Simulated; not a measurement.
ClH$_{5}$NOSbSi (`N[Si](O)(Cl)[SbH2]`). Charge 0, multiplicity 1. Sb takes the def2 core potential.

```xyz
10

N     1.190   -0.833   -0.355
Si   -0.111   -0.193    0.549
O    -1.295   -1.315    0.684
Cl    0.743    0.254    2.380
Sb   -1.379    1.892   -0.242
H     1.056   -1.034   -1.334
H     2.121   -0.492   -0.175
H    -1.007   -2.210    0.888
H    -1.428    1.261   -1.832
H     0.109    2.670   -0.563
```

(1) List the harmonic frequencies (cm⁻¹, unscaled) at PBE0-D4/def2-TZVP. (An estimate is asked.)

(2) Is this a minimum?

(3) Give the ideal-gas thermochemistry at 298.15 K and 1 bar (rigid rotor, harmonic oscillator; point group C1, symmetry number 1).

(4) And at 400, 500, 600, 800 and 1000 K?

Answers

(1) The calculation gave: 89, 112, 136, 185, 206, 223, 259, 365, 401, 451, 510, 521, 553, 811, 828, 846, 885, 944, 1575, 1951, 1963, 3593, 3690, 3876.

(2) Yes, all 24 modes are real.

(3) Zero-point energy 149.4 kJ/mol; H(298) − E = 175.4 kJ/mol; entropy 397.1 J/(mol·K), of which translation 176.1, rotation 124.0, vibration 97.0; G(298) − E = 56.9 kJ/mol. Modes under 100 cm⁻¹ are hindered rotations or soft bends, so the harmonic entropy is rough.

(4) 
| T (K) | H − E (kJ/mol) | S (J/mol/K) | G − E (kJ/mol) |
| --- | --- | --- | --- |
| 400 | 189.8 | 438.8 | 14.3 |
| 500 | 205.5 | 473.7 | -31.4 |
| 600 | 222.2 | 504.2 | -80.3 |
| 800 | 257.9 | 555.4 | -186.4 |
| 1000 | 295.7 | 597.6 | -301.9 |

Wall times of runs on this molecule (10 atoms): PBE0-D4/def2-TZVP relaxation, 69 s; PBE0-D4/def2-TZVP vibrational analysis, 3.6 min. They ran on 4 threads of virtual AMD Turin. The hosts were shared with other jobs. The program was a development build.
